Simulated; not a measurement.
Program: an electronic-structure code.

input.yaml

```yaml
accuracy: low
crystal:
  lattice:
    - [7.054004, 0.0, 0.0]
    - [0.0, 7.054004, 0.0]
    - [0.0, 0.0, 7.054004]
  atoms:
    - { symbol: O, position: [0.95215477, 0.36986168, 0.11490996] }
    - { symbol: H, position: [0.90625326, 0.39915662, -0.01838116] }
    - { symbol: H, position: [0.83029084, 0.33481093, 0.18001971] }
    - { symbol: O, position: [0.46129592, 0.56599186, 0.18167759] }
    - { symbol: H, position: [0.57720124, 0.65696848, 0.16826832] }
    - { symbol: H, position: [0.37194929, 0.58421478, 0.05901453] }
    - { symbol: O, position: [0.11722033, 0.25305238, 0.67402041] }
    - { symbol: H, position: [0.14948607, 0.1980129, 0.55019225] }
    - { symbol: H, position: [0.02489519, 0.17173884, 0.74419963] }
    - { symbol: O, position: [0.21811303, 1.13470614, 0.30580492] }
    - { symbol: H, position: [0.10790123, 1.17037651, 0.22970021] }
    - { symbol: H, position: [0.19792822, 0.99793102, 0.32229291] }
    - { symbol: O, position: [0.24097866, 0.60760053, 0.90546986] }
    - { symbol: H, position: [0.29543673, 0.68900172, 0.77525875] }
    - { symbol: H, position: [0.19662695, 0.49283804, 0.84875292] }
    - { symbol: O, position: [0.5942754, 0.29796838, 0.7266538] }
    - { symbol: H, position: [0.46800622, 0.27969234, 0.76048025] }
    - { symbol: H, position: [0.59779989, 0.25248841, 0.59148994] }
    - { symbol: O, position: [0.76996864, 0.79614896, 0.19767879] }
    - { symbol: H, position: [0.80384447, 0.8722405, 0.08338053] }
    - { symbol: H, position: [0.88834848, 0.72445307, 0.22868442] }
    - { symbol: O, position: [0.861625, 0.98492145, 0.86173621] }
    - { symbol: H, position: [0.74311902, 1.05365312, 0.82515638] }
    - { symbol: H, position: [0.85609815, 0.86373496, 0.79407596] }
    - { symbol: O, position: [0.64167464, 0.18615633, 0.32540615] }
    - { symbol: H, position: [0.67479163, 0.04806942, 0.33460172] }
    - { symbol: H, position: [0.51287877, 0.17391203, 0.27701265] }
    - { symbol: O, position: [0.87037558, 0.58836695, 0.68592478] }
    - { symbol: H, position: [0.73346841, 0.55889849, 0.66622333] }
    - { symbol: H, position: [0.93966178, 0.47147029, 0.64997865] }
    - { symbol: Cl, position: [0.39480305, 0.77789635, 0.55047063] }
    - { symbol: H, position: [0.4157948, 0.6074921, 0.30960356] }
basis:
  ecutwfc: 420.0
kpoints:
  mp_grid: { grid: [1, 1, 1] }
hamiltonian:
  xc: pbe
scf:
  occupations: { method: fermi_dirac, width: 0.02 }
  lower_state_search: "off"
  max_iter: 52
md:
  timestep: 0.75
  n_steps: 25
  ensemble: nvt_langevin
  temperature: 300.0
  initial_velocities: maxwell_boltzmann
  seed: 665268
  masses: [{ species: H, mass: 2.014 }]
  pressure: 1.0
```

Run as:

```bash
$ dft run input.yaml --threads 1 --pin off --max-ram 3072MiB --backend cpu --events-out ev --progress --plain --runs-dir out
```

Q: What happens when this is run?

A: The program refused the input.

```
Error: invalid value for `md.pressure`: only applies to ensemble: npt_langevin — drop it or switch ensemble
```

Run time: the PBE dynamics run behind this (32 atoms in its input) lasted 0.03 s of wall time on one thread of Arm Neoverse V1. The host was shared, so the time is rough. The program was a development build.
